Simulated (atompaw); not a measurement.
**Pseudopotential generation for krypton: PAW (atompaw), LDA (PW92), scalar-relativistic.**

- Element: krypton
- Generator: atompaw 4.2.0.5
- Type: PAW
- Functional: LDA (PW92)
- Relativity: scalar-relativistic
- Frozen core: [Ar]
- Valence charge: 18
- Reference configuration: 3d10 4s2 4p4 (charge +2)
- Partial waves: 4s (bound): rc 0.65 bohr; 4s channel at -3.05 Ry: rc 1.55 bohr; 4p (bound): rc 1.55 bohr; 4p channel at -0.3 Ry: rc 1.55 bohr; 3d (bound): rc 0.80 bohr; 3d channel at -6.75 Ry: rc 0.80 bohr
- Local potential: vpsmatchnc scheme with l = 3 at 0 Ry, radius 1.00 bohr
- Core correction: smooth core density matched at 0.85 bohr
- Augmentation charge: sinc compensation charge, radius 1.30 bohr; PAW radius 1.55 bohr; waves and projectors: custom polynom2 7 10 vanderbiltortho

(1) Does this generation succeed?

Answers

(1) No. atompaw 4.2.0.5 stopped with "atompaw: The overlap operator has at least one negative eigenvalue!": the overlap operator built from these waves and projectors is not positive definite.

Run time: the atompaw run behind this lasted 2.1 s of wall time on one thread (processor not recorded).
